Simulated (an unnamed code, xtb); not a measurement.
One start relaxed at several levels (xtb for GFN2-xTB, else the unnamed code in def2-TZVP; the unnamed code runs restricted): B2Cl4, start arrangement: three ligands on one centre, atom B1.

```xyz
6

B     -0.1084    -0.4584    -0.0915
B      0.4107     0.6421     1.0668
Cl    -0.3973     0.4107    -1.7104
Cl    -1.6963    -1.2573     0.4564
Cl     1.1785    -1.7788    -0.3365
Cl     0.6127     2.4418     0.6153
```
Charge 0, spin multiplicity 1.

Bonds are judged by distance (1.2 times the sum of covalent radii, 1.32 for bridging hydrogen, 1.5 where pieces are held stiffly; atoms across a flat four-ring of two O, N, S or halogen bridges, and doubly bridged s-block atoms, are not joined).

```csv
level,first stationary point,lowering from it (kcal/mol),final structure,point group,B–B bonds (Å),B–Cl bonds (Å),lowest mode (cm⁻¹),"rough cost (core-s, shared machine)"
GFN2-xTB,very flat minimum (lowest mode 11 cm⁻¹; its symmetry is not resolved),0.0,"three-dimensional, 5 bonds (2 B with 3 neighbours, 4 Cl with 1 neighbour) ClB(Cl)B(Cl)Cl",D2d,1.703,1.720 to 1.721,11,-
B3LYP (VWN5)-D3(BJ),minimum,0.0,"three-dimensional, 5 bonds (2 B with 3 neighbours, 4 Cl with 1 neighbour) ClB(Cl)B(Cl)Cl",D2d,1.680,1.750,26,500
```
